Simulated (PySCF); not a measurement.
Ligand exchange on a metal centre used in film growth or etching (Zr Cl-CH3). All species are isolated molecules in the gas phase. One relaxed conformer stands for each flexible species; it need not be the lowest.

The LUMO from two functionals at the same geometries (BP86-D3(BJ)/def2-SVP), both in PySCF: PBE-D3(BJ)/def2-TZVP and TPSSh-D3(BJ)/def2-TZVP. 

```json
[
 {"species": "0 of 4 Cl replaced by CH3 ([Zr(Cl)4])", "TPSSh-D3(BJ)/def2-TZVP (eV)": "-3.21"},
 {"species": "2 of 4 Cl replaced by CH3 ([Zr(Cl)2(CH3)2])", "TPSSh-D3(BJ)/def2-TZVP (eV)": "-2.40"},
 {"species": "3 of 4 Cl replaced by CH3 ([Zr(Cl)(CH3)3])", "TPSSh-D3(BJ)/def2-TZVP (eV)": "-1.96"},
 {"species": "4 of 4 Cl replaced by CH3", "TPSSh-D3(BJ)/def2-TZVP (eV)": "-1.24"}
]
```

**Question.** What does PBE-D3(BJ)/def2-TZVP give for each?

**Answer.** 
- 0 of 4 Cl replaced by CH3 ([Zr(Cl)4]): -3.55
- 2 of 4 Cl replaced by CH3 ([Zr(Cl)2(CH3)2]): -2.85
- 3 of 4 Cl replaced by CH3 ([Zr(Cl)(CH3)3]): -2.45
- 4 of 4 Cl replaced by CH3: -1.78
Over these rows, drawn at random from the members with no instability flagged (it was tested for open shells, ions and some series alone), PBE minus TPSSh-D3(BJ): mean -0.45 eV, from -0.54 eV to -0.34 eV.
